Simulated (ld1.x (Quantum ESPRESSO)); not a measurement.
# Building the PAW potential for polonium (Po) (PBEsol, scalar-relativistic).

Po (Z = 84), PAW, made with ld1.x (Quantum ESPRESSO) 7.5 (PBEsol, scalar-relativistic). Core [Xe] 4f14 5d10, reference 6s1.75 6p4.25. Waves: 6s (bound): rcut 1.65, rcutus 2.00 bohr; 6s channel at -0.55 Ry: rcut 1.65, rcutus 2.00 bohr; 6p (bound): rcut 1.75, rcutus 2.30 bohr; 6p channel at 0.5 Ry: rcut 1.75, rcutus 2.30 bohr; 6d channel at -0.05 Ry: rcut 1.65, rcutus 1.90 bohr. Local part: all-electron potential smoothed inside 1.70 bohr (lloc = -1). Core correction: a·sin(br)/r model core inside 1.85 bohr. Augmentation charge: PSQ, inside the norm-conserving radii.

Results:

```
Ghost test                                : ghost state, extra bound levels that the all-electron valence spectrum of the same l lacks: s at -51.7 eV (d not tested); a true bound ghost makes a file unfit for plane-wave use (spherical-Bessel basis up to 400 Ry, 20 bohr box)
Configuration tests                       : test run stopped at test 4 of 7 (negative rho)
Lowest eigenvalue of the overlap operator : -0.52 (d channel); it is negative, so in a basis up to 400 Ry S is not positive definite and the file is unfit for use
Density cutoff estimated by the generator : 147 Ry
```

Note: ghost state, extra bound levels that the all-electron valence spectrum of the same l lacks: s at -51.7 eV (d not tested). A true bound ghost makes a file unfit for plane-wave use. Its overlap operator is not positive definite in a basis up to 400 Ry (lowest eigenvalue d -0.52), so the file is unfit for use: the generalised eigenproblem breaks down once the basis is large enough, and its test numbers describe a broken file.

Generation and tests took about 1.9 s on one core of a shared server CPU.
